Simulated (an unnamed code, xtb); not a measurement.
# CHF2Si−: where a starting geometry ends

The starting geometry of this gas-phase singlet has its atoms placed at random.

```xyz
5

C     1.6683    0.4672    0.3237
F     0.9467    1.6895   -0.6022
F    -0.7263    0.0534   -0.1804
Si   -0.0715   -0.0648    2.0198
H     1.1315   -0.2889   -0.8877
```

Problem. Guess where an optimisation with r2SCAN-D4/def2-SVPD ends from this start.

Solution. It ends as `F/C=[Si-]\F`. Contacts that close: C1–F2 (1.69 → 1.41 Å), C1–Si4 (2.49 → 1.77 Å), C1–H5 (1.53 → 1.10 Å), F3–Si4 (2.30 → 1.73 Å).

The energy falls by 7.48 eV over 14 steps:

| step | E − E(last) (eV) |
| --- | --- |
| 1 | 7.485 |
| 2 | 5.135 |
| 4 | 2.304 |
| 5 | 1.787 |
| 7 | 1.190 |
| 8 | 0.765 |
| 10 | 0.090 |
| 11 | 0.026 |
| 13 | 0.000 |
| 14 | 0.000 |

Final geometry (Å):

| atom | x (Å) | y (Å) | z (Å) |
| --- | --- | --- | --- |
| C | 1.1671 | 0.3510 | -0.0702 |
| F | 1.0416 | 1.5240 | -0.8337 |
| F | -1.4335 | 0.5021 | 0.8114 |
| Si | -0.0188 | -0.4794 | 0.9535 |
| H | 2.1925 | -0.0413 | -0.1878 |

From the same start GFN2-xTB reaches the same bonding as this run.

From so rough a start the end depends on the optimiser's path, so another program may land elsewhere. No frequencies were run, so the end isn't proven a minimum. Run with the unnamed code, 45 s on 1 thread of Arm Neoverse V1, on a shared host.
